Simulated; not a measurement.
C2H6Al, SMILES `[CH3][Al-][CH3]` (excited triplet) (charge -1, multiplicity 3). This triplet is an excited state, 0.83 eV above the relaxed singlet at the level frozen-core SC-NEVPT2@CASSCF(2e,2o)/aug-cc-pVTZ.

Cartesian coordinates (Å):
```xyz
9

C      1.6967     0.2290     0.0556
Al    -0.0429     0.1516     1.0901
C     -1.6983    -0.2235    -0.0150
H      1.9029    -0.7221    -0.4516
H      1.6735     1.0189    -0.7060
H      2.5432     0.4375     0.7190
H     -2.5957    -0.2509     0.6127
H     -1.6257    -1.1912    -0.5275
H     -1.8537     0.5506    -0.7772
```
Charge -1, spin multiplicity 3.

Question: Give the natural occupations of the active orbitals, the CASSCF energy and the corrected energy for frozen-core SC-NEVPT2@CASSCF(6e,6o)/aug-cc-pVTZ // PBE0-D3(BJ)/def2-TZVPD.

Answer: 
```json
{
 "natural_occupations": "1.98, 1.98, 1.00, 1.00, 0.02, 0.02",
 "CASSCF energy": "-321.1755 Ha",
 "corrected_energy": "-321.5787 Ha"
}
```
